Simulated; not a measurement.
Values are calculated unless marked as measured or tabulated.
I3+, configuration [Kr] 4d10 5s2 5p2. Level of theory: scalar-relativistic Kohn-Sham, exchange-only LDA, spin-polarised, spherical densities, finite nucleus; open shells are filled with parallel spins first (spin-orbit coupling, left out, can overturn this in heavy ions); Fermi nuclear charge, rms radius 4.75 fm (a radial shooting solver on a logarithmic mesh with Libxc functionals).

Normalised radial functions P(r) = r R(r), r in bohr:

```
   r/bohr * 4p down, o 5s down (the largest magnitude, 1.3, reaches the edge; | marks zero, & curves that meet)
  0.00292                             *o
 0.004462                             * o
 0.006818                             |*o
  0.01042                             | *o
  0.01579                             |  &
  0.02413                             | o  *
  0.03688                            o|       *
  0.05635                          o  |         *
  0.08611                         o   |       *
   0.1316                          *  o
   0.2011               *             |     o
   0.3048                   *         |   o
   0.4657                      o      |            *
   0.7117                      o      |                          *
    1.087                             |        o       *
    1.662                             |   *             o
    2.539                             *          o
     3.88                             * o
    5.882                             &
```

4p down: eigenvalue -157.57 eV, 2 radial nodes at r = 0.120, 0.374 bohr, <r> = 0.791 bohr, 90 % of the charge inside 1.16 bohr. 5s down: eigenvalue -44.091 eV, 4 radial nodes at r = 0.0338, 0.134, 0.358, 0.879 bohr, <r> = 1.82 bohr, 90 % of the charge inside 2.62 bohr.

Timing: the run behind this took 0.25 s of wall time on one thread (processor not recorded).
